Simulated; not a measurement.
Polarisabilities and homonuclear dispersion coefficients (atomic units). All-electron calculation, scalar-relativistic Kohn-Sham, LB94 model potential, spin-polarised, spherical densities, finite nucleus; open shells are filled with parallel spins first (spin-orbit coupling, left out, can overturn this in heavy ions); Fermi nuclear charge, rms radius of each element as measured or else 0.836 A^(1/3) + 0.57 fm. Program: a radial shooting solver on a logarithmic mesh with Libxc functionals. Response by self-consistent Sternheimer equations with the Hartree and adiabatic LDA kernel, the relativistic mass of each level held fixed and spin-orbit coupling left out. For heavy and open-shell atoms this level of theory can miss by tens of per cent. "Uncoupled" leaves out the induced potential. Quadrupole and octupole values are given only where no p, d or f shell is open.

| species | configuration | alpha1 (bohr^3) | alpha1, uncoupled | alpha2 (bohr^5) | alpha3 (bohr^7) | C6 | C8 | recommended alpha1 |
|---|---|---|---|---|---|---|---|---|
| No | [Rn] 5f14 7s2 | 72.83 | 125.0 | 1213 | 19240 | 859.6 | 65850 | 110 +/- 6 |
| S+ | [Ne] 3s2 3p3 | 11.17 | 17.65 | - | - | 55.48 | - | - |
| I2+ | [Kr] 4d10 5s2 5p3 | 13.50 | 22.24 | - | - | 93.67 | - | - |
| Ta+ | [Xe] 4f14 5d3 6s1 | 34.33 | 55.43 | - | - | 280.0 | - | - |
| Os | [Xe] 4f14 5d6 6s2 | 42.37 | 86.53 | - | - | 450.2 | - | 57 +/- 3 |
| Ta3+ | [Xe] 4f14 5d2 | 6.787 | 10.00 | - | - | 33.65 | - | - |
| N+ | [He] 2s2 2p2 | 3.827 | 5.548 | - | - | 8.067 | - | - |
| No2+ | [Rn] 5f14 | 8.161 | 19.57 | 19.06 | 198.3 | 58.47 | 757.8 | - |
| Fr3+ | [Hg] 6p4 | 10.70 | 17.62 | - | - | 80.25 | - | - |

Recommended values: Schwerdtfeger and Nagle, table of static dipole polarisabilities (2023 update), measured or computed.

Cost: 9 timed runs behind this needed 0.48 to 4.4 s of wall time each (median 3.3 s), on one thread (processor not recorded).
